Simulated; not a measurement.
`B[Si](C)(O)F` + H₂S → `C[Si](O)(F)S` + BH₃ at 600 K and 1 bar (cleavage of the Si–B bond).

Isolated molecules relaxed with PBE0-D4/def2-TZVP; ΔE leaves out vibrations. CCSD(T)/CBS is the MP2 limit (def2-TZVPP, def2-QZVPP) plus CCSD(T) − MP2 in def2-TZVPP, frozen cores. This one scheme is used for every species. Each species was taken in one conformer, which may not be the lowest.

```
       species  CCSD(T)/CBS energy (Eh)  H − E (kJ/mol)  S (J/(mol·K))
`B[Si](C)(O)F`               -530.60219           263.7          467.4
           H₂S               -398.97279            60.8          230.9
`C[Si](O)(F)S`               -903.05804           234.3          460.2
           BH₃                -26.55200            91.5          217.3
```

H − E and S are ideal-gas, rigid-rotor, harmonic terms from PBE0-D4/def2-TZVP, for one conformer and one mirror image of each species. 1 Eh = 2625.50 kJ/mol, R = 8.31446 J/(mol·K).

**Question.** By hand: ΔE, ΔH, ΔS and ΔG.

**Answer.** ΔE = (-903.05804) + (-26.55200) − (-530.60219) − (-398.97279) = -0.03506 Eh = -92.1 kJ/mol. Δ(H − E) = 234.3 + 91.5 − 263.7 − 60.8 = 1.3, so ΔH = -90.8 kJ/mol. ΔS = 460.2 + 217.3 − 467.4 − 230.9 = -20.8 J/(mol·K). ΔG = -90.8 − 600 × (-20.8)/1000 = -78.3 kJ/mol.

**Question.** By hand: the equilibrium constant, and the temperature at which ΔG would vanish if ΔH and ΔS stayed fixed.

**Answer.** log₁₀ K = −ΔG/(RT ln 10) = 6.8. ΔG = 0 at ΔH/ΔS = 4365 K, far beyond where these terms or the molecules hold.

ΔH outweighs TΔS. A doubt of 5 kJ/mol in ΔE shifts log₁₀ K by 0.4 here. Other conformers and mirror images would add mixing entropy, several J/(mol·K) or more a flexible species. Modes under 60 cm⁻¹, often nearly free rotors, make the harmonic entropy too high. These are equilibria of isolated gas molecules and say nothing of rates. Largest T1 diagnostic: 0.011 (customary marks: 0.02 for closed shells, 0.045 for open ones).

Wall-clock times of runs on species here (3 to 11 atoms): PBE0-D4/def2-TZVPP single point (4 runs), 0.25 to 3.1 s each on 2 to 4 threads; PBE0-D4/def2-TZVP relaxation (4 runs), 0.6 s to 1.8 min each on 2 to 4 threads; MP2/def2-QZVPP single point (2 runs), 20 to 27 s each on 4 threads; CCSD(T)/def2-TZVPP single point (4 runs), 0.3 s to 2.6 min each on 2 to 4 threads. The processor was Arm Neoverse V1 (where recorded). Some hosts were shared, so the times are rough. The program was a development build.
